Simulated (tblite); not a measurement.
Species: C5H5BBrNO2.
Geometry (GFN2-xTB, Å), atoms numbered from 1 in this order:
```
atom  x, y, z in Å
O1    -2.614   -0.786    1.371
B2    -2.128   -0.377    0.188
O3    -2.993   -0.216   -0.833
C4    -0.549   -0.106    0.065
C5     0.106    0.333   -1.087
C6     1.475    0.538   -1.069
C7     2.153    0.296    0.115
Br8    4.033    0.562    0.224
C9     1.440   -0.144    1.223
N10    0.140   -0.333    1.190
H11   -1.933   -0.875    2.042
H12   -2.627    0.069   -1.669
H13   -0.447    0.516   -1.998
H14    2.003    0.878   -1.948
H15    1.936   -0.348    2.163
```

Calculated harmonic vibrations of the isolated species, GFN2-xTB (tblite), most abundant isotopes, no scaling. This tight-binding method is rough: wavenumbers can miss measured ones by several per cent, in bad cases by 10 to 20. One conformer, not necessarily the lowest.

Question: How many normal modes are there?

Answer: 15 atoms, non-linear: 3N − 6 = 39.

Question: What is the point group of the computed structure, and how do the modes divide by symmetry?

Answer: Cs. The vibrations span 27 a′ + 12 a″.

Question: How many distinct wavenumbers does the calculation give?

Answer: 39: Cs has no degenerate species.

Question: How many fundamentals are allowed in the infrared by symmetry?

Answer: 39 of 39: in Cs every mode is allowed. All fundamentals are allowed in the Raman spectrum.

Question: How far is the lowest real mode excited at 298.15 K, as a harmonic oscillator?

Answer: θ = hcν̃/k = 71 K for 49.4 cm⁻¹, so N1/N0 = 0.79 and ⟨v⟩ = 1/(exp(θ/T) − 1) = 3.7.

Time and hardware: the GFN2-xTB harmonic vibrations run behind this (15 atoms in its input) needed 0.94 s of wall time on one thread of Arm Neoverse N1, with a peak memory of 0.18 GiB. The host was shared with other jobs, which can slow a run.
